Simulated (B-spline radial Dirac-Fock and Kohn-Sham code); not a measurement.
## Bh⁴⁺ 6s: cross section and angular parameters

System: the Bh⁴⁺ ion in the configuration [Rn] 5f14 6d3 (predicted ground configuration); threshold 147.8 eV (orbital energy of the model). These are calculated numbers from a radial atomic solver; the model is Dirac-Hartree-Slater photoionisation with a Latter tail; cross sections with all multipoles, angular parameters from the dipole term and its interference with E2.

For linearly polarised light dσ/dΩ = σ/(4π) [1 + β P₂(cos θ) + (δ + γ cos²θ) sin θ cos φ], with θ from the polarisation vector and φ the angle between the beam and the projection of the electron momentum on the plane normal to the polarisation.

```tsv
hν (eV)	σ (kb)	β	γ
183	82.1	-0.693	0.016
210	61.1	-0.731	-0.036
216	57.7	-0.730	-0.044
317	29.5	-0.504	-0.040
444	17.5	-0.158	0.085
510	?	?	?
600	11.4	0.156	0.237
623	10.8	0.195	0.259
800	7.62	0.443	0.405
850	7.00	0.498	0.440
1000	5.56	0.635	0.531
1040	5.26	0.666	0.552
1320	3.73	0.838	0.671
1486.9	3.13	0.913	0.724
2000	2.00	1.073	0.820
2810	1.18	1.221	0.861
2984.4	1.07	1.244	0.860
3950	0.690	1.342	0.828
4010	0.673	1.347	0.824
4320	0.596	1.370	0.805
4920	0.481	1.406	0.758
5630	0.384	1.440	0.695
6000	0.345	1.455	0.660
8660	0.184	1.532	0.419
9251.7	0.164	1.545	0.370
9770	0.150	1.554	0.329
12800	0.0928	1.598	0.121
```

Task: Give the values at 510 eV.

Result: σ = 14.3 kb, β = -0.014, γ = 0.151.
